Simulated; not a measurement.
Input for the program: U-CCSD(T)/def2-SVP on Al2Br2H4 (SMILES [AlH2][Br].[AlH2][Br]), a point of a bond scan (R = 1.566 Å). The run froze 38 orbitals, filled d shells among them.

Input:
```yaml
crystal:
  periodic: [false, false, false]
  atoms:
    - {symbol: Al, position_ang: [1.71222689, 0.01315889, -0.00901297]}
    - {symbol: Al, position_ang: [-1.71220507, -0.01328194, -0.01235774]}
    - {symbol: Br, position_ang: [-0.01387739, 1.79798504, -0.00539268]}
    - {symbol: H, position_ang: [2.41858619, 0.02666902, 1.38890105]}
    - {symbol: H, position_ang: [2.39371034, 0.01028497, -1.41938263]}
    - {symbol: Br, position_ang: [0.01386723, -1.79792776, 0.01534077]}
    - {symbol: H, position_ang: [-2.42141804, -0.01070176, 1.38417364]}
    - {symbol: H, position_ang: [-2.39080664, -0.02665738, -1.42405585]}
basis:
  gaussian:
    orbitals: def2-SVP
correlation: {method: ccsd_t, electrons: outside_noble_gas}
scf: {omitted_lower_state_checks: [cluster_reference]}
magnetization: {spin_polarized: true, initial_magnetization: 0}
```

The log:

```
WARN dft: RAYON_NUM_THREADS=6 ignored (pool sized by the plan → 6); use --threads N
Functional definition: HF
these checks for a lower state are left out or cut short: cluster_reference
integrals: 0.34 GiB planned
1126 factors; integrals over basis functions are off by at most 1.3e-3 eV
mean field: 1.24 GiB planned
mean field evaluation 1: about -153208.8497 eV, gradient 1.0e1 eV
mean field evaluation 2: about -153208.8669 eV, gradient 1.0e1 eV
mean field evaluation 4: about -153209.8676 eV, gradient 1.2e0 eV
mean field evaluation 8: about -153209.8792 eV, gradient 6.4e-4 eV
mean field -153209.87918789 eV, -5630.3592107691 hartree, gradient 3.1e-6 eV, S^2 0.000000; 0 other end points of the search recorded, 0 dependent functions left out
38 core orbitals not correlated
reference -153209.87918789 eV, -5630.3592107691 hartree; 12, 12 occupied and 70, 70 virtual orbitals, 1126 factors
second order -10.41169001 eV of doubles, -0.00000000 eV of singles
coupled cluster: 0.57 GiB planned
cycle   1  -11.42336312 eV  change    -1.0e0 eV  update   7.5e-2
cycle   2  -11.76400422 eV  change   -3.4e-1 eV  update   2.3e-2
cycle   3  -11.79286948 eV  change   -2.9e-2 eV  update   6.6e-3
cycle   4  -11.79040590 eV  change    2.5e-3 eV  update   1.9e-3
cycle   5  -11.78987026 eV  change    5.4e-4 eV  update   4.8e-4
cycle   6  -11.78982557 eV  change    4.5e-5 eV  update   1.4e-4
cycle   7  -11.78981978 eV  change    5.8e-6 eV  update   4.3e-5
cycle   8  -11.78983062 eV  change   -1.1e-5 eV  update   1.2e-5
perturbative correction -0.26549830 eV, -0.0097568824 hartree
Total energy: -153221.93451681 eV, -5630.8022359352 hartree
Checks for a lower state left out: cluster_reference
```

The calculation finished and met its thresholds.

Cost: around 22 core-seconds (rough).
